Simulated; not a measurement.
Forces on Dy(fmdH)3 (C₃H₉DyN₆) at its PBE-D4/def2-SVP geometry. Total charge 0; sextet.

In the def2 sets Dy takes a core potential; there is no spin–orbit coupling. With an open 4f shell the SCF may have ended on a state above the lowest. No other spin state of charge 0 was run.

PBE-D4/def2-TZVP, largest force 0.34 eV/Å:

```xyz
19
positions Å, forces eV/Å
Dy   -0.048   -0.005    0.004    0.003    0.000    0.000
N     1.033    0.895   -1.909    0.030    0.110   -0.014
C     1.042    2.121   -1.389    0.142    0.229   -0.141
N     0.436    2.307   -0.217    0.053    0.037   -0.089
H     1.530    0.805   -2.797   -0.106    0.033    0.208
H     1.550    2.968   -1.917   -0.153   -0.260    0.163
H     0.496    3.261    0.144   -0.005   -0.209   -0.092
N     0.995   -2.135    0.086    0.076   -0.022    0.077
C     1.740   -1.788    1.136    0.214   -0.187    0.110
N     1.537   -0.587    1.674    0.057   -0.100    0.006
H     1.210   -3.056   -0.299   -0.037    0.205    0.095
H     2.516   -2.481    1.547   -0.236    0.213   -0.129
H     2.148   -0.364    2.461   -0.131   -0.062   -0.187
N    -2.170   -0.497   -0.919   -0.087    0.002    0.049
C    -2.780   -0.333    0.253   -0.289   -0.034    0.027
N    -2.026   -0.005    1.301   -0.092   -0.024   -0.032
H    -2.788   -0.743   -1.694    0.126    0.057    0.190
H    -3.886   -0.467    0.355    0.336    0.040   -0.031
H    -2.536    0.105    2.179    0.100   -0.030   -0.211
```

PBE0-D4/def2-TZVP, largest force 0.72 eV/Å:

```
Dy -0.014 -0.001 0.001
N 0.226 0.684 0.002
C -0.030 -0.072 0.038
N 0.386 0.229 -0.561
H -0.316 0.094 0.557
H -0.299 -0.494 0.312
H -0.027 -0.589 -0.249
N 0.523 -0.120 0.478
C -0.053 0.062 -0.030
N 0.376 -0.613 -0.056
H -0.119 0.571 0.262
H -0.456 0.404 -0.244
H -0.379 -0.177 -0.495
N -0.593 0.006 0.376
C 0.105 0.014 -0.009
N -0.632 -0.155 -0.264
H 0.366 0.154 0.520
H 0.643 0.077 -0.059
H 0.293 -0.074 -0.581
```

Wall time of the runs with 19 atoms in the input: PBE-D4/def2-TZVP single point, 2.5 min; PBE0-D4/def2-TZVP single point, 9.2 min. They ran on 4 threads of Intel Xeon at 2.8 GHz. Launch command: `dft run in.yaml --threads 4 --pin off --events-out ev --progress --plain --max-ram 6963MiB`. The times give a sense of scale, and aren't a controlled comparison. The hosts were shared, and the program was a development build.
